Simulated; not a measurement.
All-electron atom: Os+ in [Xe] 4f14 5d6 6s1.

Calculated with a radial shooting solver on a logarithmic mesh with Libxc functionals: non-relativistic Kohn-Sham, AM05, spin-polarised, spherical densities, point nucleus; open shells are filled with parallel spins first (spin-orbit coupling, left out, can overturn this in heavy ions); relativity is left out, which matters for an element this heavy.

Energy parts (hartree):
total: -16286.2665
kinetic: 16280.8802
electron-nucleus: -38771.8191
Hartree: 6517.1859
exchange-correlation: -312.5135

Orbitals (lengths in bohr, moments of r in powers of bohr; <r^-3> diverges for s and p1/2):
orbital,occ.,eigenvalue (hartree),<r>,<r^-3>,<1/r>
1s up,1,-2475.619,0.01994,-,75.42
1s down,1,-2475.618,0.01994,-,75.42
2s up,1,-409.8060,0.08412,-,17.71
2s down,1,-409.7968,0.08412,-,17.71
2p up,3,-393.3888,0.07111,15420,17.75
2p down,3,-393.3815,0.07111,15420,17.75
3s up,1,-94.76834,0.2132,-,6.830
3s down,1,-94.76379,0.2132,-,6.830
3p up,3,-87.09244,0.2033,3322,6.785
3p down,3,-87.08788,0.2033,3322,6.785
3d up,5,-72.75551,0.1779,588.5,6.713
3d down,5,-72.74898,0.1779,588.5,6.713
4s up,1,-19.63353,0.4731,-,2.962
4s down,1,-19.62551,0.4731,-,2.962
4p up,3,-16.38657,0.4789,767.5,2.872
4p down,3,-16.37802,0.4788,767.5,2.872
4d up,5,-10.44150,0.4917,118.6,2.681
4d down,5,-10.43113,0.4914,118.7,2.682
5s up,1,-3.03545,1.109,-,1.191
5s down,1,-2.95757,1.103,-,1.199
4f up,7,-2.58642,0.5424,23.96,2.286
4f down,7,-2.57055,0.5402,24.06,2.291
5p up,3,-2.05920,1.218,118.1,1.076
5p down,3,-1.97233,1.209,120.7,1.085
5d up,5,-0.60025,1.704,9.652,0.7655
5d down,1,-0.49625,1.714,9.839,0.7677
6s up,1,-0.44215,3.003,-,0.4184
6s down,0,-0.36447,3.210,-,0.3904

The highest occupied level is 6s up at -12.031 eV. Spin moment in Bohr magnetons: 5. Virial ratio -V/T = 2.00033. The spin density at the nucleus is 14.32 e/bohr^3 (1s -0.01, 2s -0.16, 3s -0.14, 4s 0.11, 5s -2.57, 6s 17.09). The density falls to 0.001 e/bohr^3 at r = 4.21 bohr. For comparison, the ionisation energy in NIST's Atomic Spectra Database is 17 eV (semi-empirical). In exact Kohn-Sham theory the highest level is minus the ionisation energy, but local and semilocal functionals leave it too shallow, through self-interaction and a potential that decays too fast; potentials with the right tail come closer. The electron density at the nucleus is 3.141e+05 e/bohr^3.

The run behind this took 0.34 s of wall time on one thread (processor not recorded).
